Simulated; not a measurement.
The numbers below are computed, except where a source is named.
The berkelium ion Bk+, configuration [Rn] 5f8 6d1 7s1 (not the ground configuration). Code: a radial shooting solver on a logarithmic mesh with Libxc functionals. Model: Dirac Kohn-Sham, BLYP, spin-unpolarised, spherical densities, finite nucleus; open shells fill j = l - 1/2 first; Fermi nuclear charge, rms radius 5.82 fm (estimated from 0.836 A^(1/3) + 0.57 fm).

Normalised radial functions P(r) = r R(r) (large component), r in bohr:

r           5f5/2    6d3/2
0.001141   0.0000   0.0000
0.001571   0.0000   0.0001
0.002146   0.0000   0.0001
0.002955   0.0000   0.0003
0.004069   0.0000   0.0006
0.005559   0.0000   0.0012
0.007656   0.0001   0.0024
0.01046    0.0003   0.0050
0.0144     0.0008   0.0103
0.01984    0.0023   0.0206
0.0271     0.0064   0.0385
0.03732    0.0175   0.0673
0.05098    0.0435   0.1030
0.07021    0.1014   0.1311
0.09669    0.2081   0.1159
0.1321     0.3569   0.0274
0.1819     0.4938  -0.1140
0.2505     0.4783  -0.1838
0.3422     0.1944  -0.0633
0.4713    -0.3281   0.1830
0.6439    -0.8099   0.2809
0.8867    -0.9961   0.0658
1.221     -0.8477  -0.3163
1.668     -0.5613  -0.5898
2.297     -0.2947  -0.6463
3.164     -0.1236  -0.5185
4.322     -0.0404  -0.3169
5.952     -0.0086  -0.1344
8.131     -0.0011  -0.0363
11.2      -0.0001  -0.0050

5f5/2: eigenvalue -14.067 eV, 1 radial node at r = 0.390 bohr, <r> = 1.17 bohr, 90 % of the charge inside 1.88 bohr. 6d3/2: eigenvalue -8.028 eV, 3 radial nodes at r = 0.141, 0.373, 0.940 bohr, <r> = 2.75 bohr, 90 % of the charge inside 4.28 bohr.

Time and hardware: the calculation behind this needed 0.18 s (wall time) on one thread (processor not recorded).
